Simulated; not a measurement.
An input meant for `O[Si](O)(O)C12CC3CC(CC(C3)C1)C2` (charge 0, singlet).

```yaml
crystal:
  periodic: [false, false, false]
  atoms:
    - {symbol: O, position_ang: [3.095381, -0.547046, -1.638808]}
    - {symbol: Si, position_ang: [2.591461, -0.217517, -0.068122]}
    - {symbol: O, position_ang: [3.090484, -1.465269, 0.943062]}
    - {symbol: O, position_ang: [3.304845, 1.216194, 0.447362]}
    - {symbol: C, position_ang: [0.723165, -0.061641, -0.018752]}
    - {symbol: C, position_ang: [0.257298, 1.069394, -0.973128]}
    - {symbol: C, position_ang: [-1.278534, 1.197267, -0.931340]}
    - {symbol: C, position_ang: [-1.914928, -0.135328, -1.373486]}
    - {symbol: C, position_ang: [-1.471552, -1.263635, -0.421350]}
    - {symbol: C, position_ang: [-1.918363, -0.929192, 1.015597]}
    - {symbol: C, position_ang: [-1.281865, 0.402358, 1.460652]}
    - {symbol: C, position_ang: [-1.725516, 1.528677, 0.506239]}
    - {symbol: C, position_ang: [0.254012, 0.273845, 1.421462]}
    - {symbol: C, position_ang: [0.064096, -1.394162, -0.462459]}
    - {symbol: H, position_ang: [3.644320, -1.347326, -1.706305]}
    - {symbol: H, position_ang: [3.745391, -1.183511, 1.604974]}
    - {symbol: H, position_ang: [3.908138, 1.602728, -0.210627]}
    - {symbol: H, position_ang: [0.895143, 0.851213, -1.959713]}
    - {symbol: H, position_ang: [0.595143, 0.851213, -2.009713]}
    - {symbol: H, position_ang: [-1.598729, 2.010064, -1.618616]}
    - {symbol: H, position_ang: [-3.023450, -0.048237, -1.373064]}
    - {symbol: H, position_ang: [-1.610605, -0.375144, -2.415593]}
    - {symbol: H, position_ang: [-1.930917, -2.223977, -0.741112]}
    - {symbol: H, position_ang: [-1.616588, -1.745331, 1.707654]}
    - {symbol: H, position_ang: [-3.026959, -0.858141, 1.064377]}
    - {symbol: H, position_ang: [-1.604524, 0.642435, 2.496884]}
    - {symbol: H, position_ang: [-2.830200, 1.649464, 0.544882]}
    - {symbol: H, position_ang: [-1.283637, 2.496645, 0.828543]}
    - {symbol: H, position_ang: [0.590128, -0.523200, 2.119824]}
    - {symbol: H, position_ang: [0.726345, 1.221555, 1.760547]}
    - {symbol: H, position_ang: [0.396169, -2.219479, 0.204515]}
    - {symbol: H, position_ang: [0.399673, -1.653773, -1.490038]}
basis:
  gaussian: {orbitals: STO-3G, nuclear_model: gaussian}
hamiltonian: {xc: {name: HF}}
scf: {omitted_lower_state_checks: [starts]}
output: {forces: true}
```

```sh
$ dft run in.yaml --threads 6 --pin off --events-out ev --progress --plain --max-ram 7833MiB
```

It prints (some lines left out):

```
Functional definition: HF
1316 factors; integrals over basis functions are off by at most 5.7e-5 eV
mean field evaluation 1: about -24237.3044 eV, gradient 4.0e1 eV
mean field evaluation 2: about -24238.2521 eV, gradient 4.0e1 eV
mean field evaluation 4: about -24244.2726 eV, gradient 2.5e0 eV
mean field evaluation 8: about -24244.3012 eV, gradient 7.8e-2 eV
mean field -24244.30127650 eV, -890.9616385337 hartree, gradient 2.5e-5 eV, S^2 0.000000; 0 other end points of the search recorded, 0 dependent functions left out
reference -24244.30127650 eV, -890.9616385337 hartree; 58, 58 occupied and 34, 34 virtual orbitals, 1316 factors
Total energy: -24244.30127650 eV, -890.9616385337 hartree
Atom 0 at     3.095381    -0.547046    -1.638808 Å, force    -0.673591     0.876570     0.346783 eV/Å
Atom 1 at     2.591461    -0.217517    -0.068122 Å, force     0.961665     0.148706     0.356842 eV/Å
Atom 2 at     3.090484    -1.465269     0.943062 Å, force    -0.644259    -0.044980    -0.926657 eV/Å
Atom 3 at     3.304845     1.216194     0.447362 Å, force    -0.578907    -0.830703     0.579233 eV/Å
Atom 4 at     0.723165    -0.061641    -0.018752 Å, force     0.670118    -0.532600    -2.018854 eV/Å
Atom 5 at     0.257298     1.069394    -0.973128 Å, force    -3.617420     5.221888    15.631250 eV/Å
Atom 6 at    -1.278534     1.197267    -0.931340 Å, force     0.505381     0.149719    -3.274808 eV/Å
Atom 7 at    -1.914928    -0.135328    -1.373486 Å, force    -1.638750    -0.279422    -1.221599 eV/Å
Atom 8 at    -1.471552    -1.263635    -0.421350 Å, force    -0.418225    -1.032786    -0.368705 eV/Å
Atom 9 at    -1.918363    -0.929192     1.015597 Å, force    -0.976951    -0.907411     0.886391 eV/Å
Atom 10 at    -1.281865     0.402358     1.460652 Å, force    -0.325811     0.213317     1.132846 eV/Å
Atom 11 at    -1.725516     1.528677     0.506239 Å, force    -0.061374     1.348844     0.640544 eV/Å
Atom 12 at     0.254012     0.273845     1.421462 Å, force     0.870872     0.566789     0.638762 eV/Å
Atom 13 at     0.064096    -1.394162    -0.462459 Å, force     0.847800    -1.471490     0.092479 eV/Å
Atom 14 at     3.644320    -1.347326    -1.706305 Å, force     0.249994    -0.464380     0.360427 eV/Å
Atom 15 at     3.745391    -1.183511     1.604974 Å, force     0.355757     0.549566     0.211414 eV/Å
Atom 16 at     3.908138     1.602728    -0.210627 Å, force     0.246640    -0.072535    -0.646097 eV/Å
Atom 17 at     0.895143     0.851213    -1.959713 Å, force   121.834291    -0.182798    15.988815 eV/Å
Atom 18 at     0.595143     0.851213    -2.009713 Å, force  -118.799409    -3.534095   -27.293942 eV/Å
Atom 19 at    -1.598729     2.010064    -1.618616 Å, force     0.041148    -0.646611     0.605383 eV/Å
Atom 20 at    -3.023450    -0.048237    -1.373064 Å, force     0.990259    -0.185981     0.004646 eV/Å
Atom 21 at    -1.610605    -0.375144    -2.415593 Å, force    -0.261976     0.224871     0.953581 eV/Å
Atom 22 at    -1.930917    -2.223977    -0.741112 Å, force     0.353424     0.825184     0.276819 eV/Å
Atom 23 at    -1.616588    -1.745331     1.707654 Å, force    -0.242092     0.759450    -0.648513 eV/Å
Atom 24 at    -3.026959    -0.858141     1.064377 Å, force     1.025754    -0.032425    -0.078004 eV/Å
Atom 25 at    -1.604524     0.642435     2.496884 Å, force     0.251099    -0.198321    -0.897771 eV/Å
Atom 26 at    -2.830200     1.649464     0.544882 Å, force     1.010634    -0.202358    -0.231360 eV/Å
Atom 27 at    -1.283637     2.496645     0.828543 Å, force    -0.353220    -0.922139    -0.318599 eV/Å
Atom 28 at     0.590128    -0.523200     2.119824 Å, force    -0.344400     0.641237    -0.689031 eV/Å
Atom 29 at     0.726345     1.221555     1.760547 Å, force    -0.497581    -0.821929    -0.329835 eV/Å
Atom 30 at     0.396169    -2.219479     0.204515 Å, force    -0.417115     0.629819    -0.649428 eV/Å
Atom 31 at     0.399673    -1.653773    -1.490038 Å, force    -0.363755     0.207003     0.886988 eV/Å
Dipole moment:     0.190725    -0.213714    -0.188853 e Å
Checks for a lower state left out: starts
```

(1) What is wrong with this run?

Answers

(1) One atom was put on top of another. The run converged. The result belongs to that input, not to the species as meant.

The run behind this (32 atoms in its input) took 2.1 s (wall time) on 6 threads of Intel Xeon at 2.7 GHz. The host was shared, so the time is rough. The program was a development build.
